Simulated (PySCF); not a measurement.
## Working with the constants of AtI⁺

UHF-CCSD(T) constants of AtI⁺, ²Π (doublet), unpaired electrons π ↑ (PySCF, scalar-relativistic core potentials, basis sets At def2-SVP with ECP60, I def2-SVP with ECP28; masses 209.9871 and 126.9045 u):

| Quantity | Value |
| --- | --- |
| ωe | 196.0 cm⁻¹ |
| ωexe | 0.445 cm⁻¹ |
| Be | 0.028303 cm⁻¹ |
| αe | 7.44e-05 cm⁻¹ |

What force constant and bond length do these constants imply?

Reduced mass μred = 79.101 u; k = 5.8918×10⁻⁷·μred·ωe² (u, cm⁻¹, mdyn/Å) = 1.79 mdyn/Å; Re = √(16.8576/(μred·Be)) (u, cm⁻¹, Å) = 2.744 Å.

Estimate the centrifugal constant D from the Kratzer relation and find the Dunham coefficient a1.

D = 4Be³/ωe² = 2.36e-09 cm⁻¹; a1 = −1 − αeωe/(6Be²) = -4.03.

Correlated steps freeze 8 core orbitals. Spin–orbit coupling is left out, which matters for elements this heavy, above all for dissociation energies. The CCSD T1 diagnostic is raised, a sign that a single reference may not be enough here. The state is the lowest determinant that a PBE0 search found; another state may lie lower at other levels.
